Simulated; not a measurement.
All-electron atom: Nb XV in [Ne] 3s2 3p(1/2: 1, 3/2: 4) 3d10 (not the ground configuration).

Method: Dirac Kohn-Sham, PBE, spin-unpolarised, spherical densities, finite nucleus; Fermi nuclear charge, rms radius 4.324 fm; computed with a radial shooting solver on a logarithmic mesh with Libxc functionals.

Energy parts (hartree):
total: -3739.41799
kinetic: 3871.66316
electron-nucleus: -8695.87075
Hartree: 1193.17080
exchange-correlation: -108.38119

Orbitals (lengths in bohr, moments of r in powers of bohr; r(90%) holds 90 % of the orbital's charge):
orbital	occ.	eigenvalue (hartree)	r(90%)	small-component weight
1s1/2	2	-703.6225	0.0646	2.23e-02
2s1/2	2	-108.8112	0.244	4.57e-03
2p1/2	2	-100.9425	0.220	4.57e-03
2p3/2	4	-97.40619	0.226	4.43e-03
3s1/2	2	-27.57640	0.641	1.25e-03
3p1/2	1	-24.59719	0.645	1.20e-03
3p3/2	4	-23.99714	0.658	1.16e-03
3d3/2	4	-18.75712	0.652	1.06e-03
3d5/2	6	-18.64161	0.656	1.05e-03

The highest occupied level is 3d5/2 at -507.26 eV. The electron density at the nucleus is 8.235e+04 e/bohr^3. The density falls to 0.001 e/bohr^3 at r = 1.39 bohr. Summed over all electrons, <r^2> = 3.768 bohr^2, which gives a Langevin (diamagnetic) susceptibility term of -2.98 x 10^-6 cm^3/mol.

Cost: the calculation behind this needed 0.11 s (wall time) on one thread (processor not recorded).
